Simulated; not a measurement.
Input and output for In(H2S)Me3 (C3H11InS).

```yaml
crystal:
  periodic: [false, false, false]
  atoms:
    - {symbol: In, position_ang: [0.063723, 0.106965, -0.432578]}
    - {symbol: S, position_ang: [0.088464, 0.123207, 2.504587]}
    - {symbol: H, position_ang: [-1.229219, -0.163242, 2.598314]}
    - {symbol: H, position_ang: [0.431573, -1.181246, 2.593018]}
    - {symbol: C, position_ang: [2.240032, 0.085718, -0.621229]}
    - {symbol: H, position_ang: [2.528456, 0.132416, -1.684747]}
    - {symbol: H, position_ang: [2.676007, -0.833662, -0.197802]}
    - {symbol: H, position_ang: [2.689409, 0.955604, -0.115739]}
    - {symbol: C, position_ang: [-1.041846, 1.984171, -0.598073]}
    - {symbol: H, position_ang: [-1.153004, 2.266264, -1.658630]}
    - {symbol: H, position_ang: [-0.508874, 2.803958, -0.089822]}
    - {symbol: H, position_ang: [-2.053238, 1.899520, -0.168175]}
    - {symbol: C, position_ang: [-1.033726, -1.787608, -0.511235]}
    - {symbol: H, position_ang: [-2.019893, -1.706968, -0.025595]}
    - {symbol: H, position_ang: [-0.470195, -2.604869, -0.032287]}
    - {symbol: H, position_ang: [-1.207669, -2.080218, -1.560006]}
basis:
  gaussian: {orbitals: STO-3G}
hamiltonian: {xc: {name: PBEsol}}
output: {forces: true}
```

```sh
$ dft run in.yaml --threads 2 --pin off --events-out ev --progress --plain --max-ram 32768MiB --backend cpu
```

Output, abridged:

```
Functional definition: PBEsol
819 factors; integrals over basis functions are off by at most 7.8e-5 eV
mean field evaluation 1: about -168529.4458 eV, gradient 2.8e1 eV
mean field evaluation 2: about -168528.8182 eV, gradient 3.2e1 eV
mean field evaluation 4: about -168532.3965 eV, gradient 6.6e-1 eV
mean field evaluation 8: about -168532.2321 eV, gradient 3.3e-2 eV
mean field -168532.23211008 eV, -6193.4452947957 hartree, gradient 3.1e-5 eV, S^2 0.000000; 0 other end points of the search recorded, 0 dependent functions left out
reference -168532.23214133 eV, -6193.4452959438 hartree; 47, 47 occupied and 15, 15 virtual orbitals, 819 factors
Total energy: -168532.23214133 eV, -6193.4452959438 hartree
Atom 0 at     0.063723     0.106965    -0.432578 Å, force     0.027684     0.036764     0.653721 eV/Å
Atom 1 at     0.088464     0.123207     2.504587 Å, force     0.455235     0.753772    -1.159927 eV/Å
Atom 2 at    -1.229219    -0.163242     2.598314 Å, force    -0.539227    -0.211151     0.058950 eV/Å
Atom 3 at     0.431573    -1.181246     2.593018 Å, force     0.056983    -0.577081     0.054693 eV/Å
Atom 4 at     2.240032     0.085718    -0.621229 Å, force    -2.078288     0.011102     0.120162 eV/Å
Atom 5 at     2.528456     0.132416    -1.684747 Å, force     0.079738    -0.002937     0.066142 eV/Å
Atom 6 at     2.676007    -0.833662    -0.197802 Å, force     0.104428     0.069840    -0.013940 eV/Å
Atom 7 at     2.689409     0.955604    -0.115739 Å, force     0.109325    -0.067191    -0.019429 eV/Å
Atom 8 at    -1.041846     1.984171    -0.598073 Å, force     1.042892    -1.791980     0.096587 eV/Å
Atom 9 at    -1.153004     2.266264    -1.658630 Å, force    -0.041227     0.064394     0.071276 eV/Å
Atom 10 at    -0.508874     2.803958    -0.089822 Å, force    -0.114201     0.056997    -0.018726 eV/Å
Atom 11 at    -2.053238     1.899520    -0.168175 Å, force     0.011686     0.127365    -0.014286 eV/Å
Atom 12 at    -1.033726    -1.787608    -0.511235 Å, force     1.018752     1.761455     0.050987 eV/Å
Atom 13 at    -2.019893    -1.706968    -0.025595 Å, force     0.001121    -0.125054    -0.000349 eV/Å
Atom 14 at    -0.470195    -2.604869    -0.032287 Å, force    -0.107540    -0.059723     0.001180 eV/Å
Atom 15 at    -1.207669    -2.080218    -1.560006 Å, force    -0.027361    -0.046574     0.052960 eV/Å
Dipole moment:    -0.132750    -0.222516     0.702291 e Å
```

It took 2 s on 2 threads of AMD EPYC 7R13 on a shared host.
